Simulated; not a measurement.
Species: Mg. Configuration: [He] 2s1 2p6 3s2 3p1 (not the ground configuration). Method: non-relativistic Kohn-Sham, TASK exchange with Perdew-Wang LDA correlation, spin-polarised, spherical densities, point nucleus; open shells are filled with parallel spins first; meta-GGA in the generalised Kohn-Sham scheme; computed with a radial shooting solver on a logarithmic mesh with Libxc functionals.

Normalised radial functions P(r) = r R(r), r in bohr:

```
   r/bohr * 2p up (the largest magnitude, 1.19, reaches the edge; | marks zero)
   0.0114 *
  0.01473 |*
  0.01887 |*
  0.02418 |*
  0.03124 | *
  0.04003 |  *
   0.0513 |    *
  0.06627 |       *
  0.08492 |          *
   0.1088 |               *
   0.1406 |                      *
   0.1801 |                              *
   0.2308 |                                      *
   0.2982 |                                               *
   0.3821 |                                                    *
   0.4897 |                                                      *
   0.6325 |                                                  *
   0.8106 |                                         *
    1.039 |                             *
    1.342 |                *
    1.719 |       *
    2.203 |  *
    2.846 |*
    3.647 *
    4.674 *
    6.037 *
    7.737 *
    9.914 *
```

2p up: eigenvalue -66.787 eV, 0 radial nodes, <r> = 0.646 bohr, 90 % of the charge inside 1.08 bohr.

Timing: the run behind this needed 0.12 s on one thread (processor not recorded).
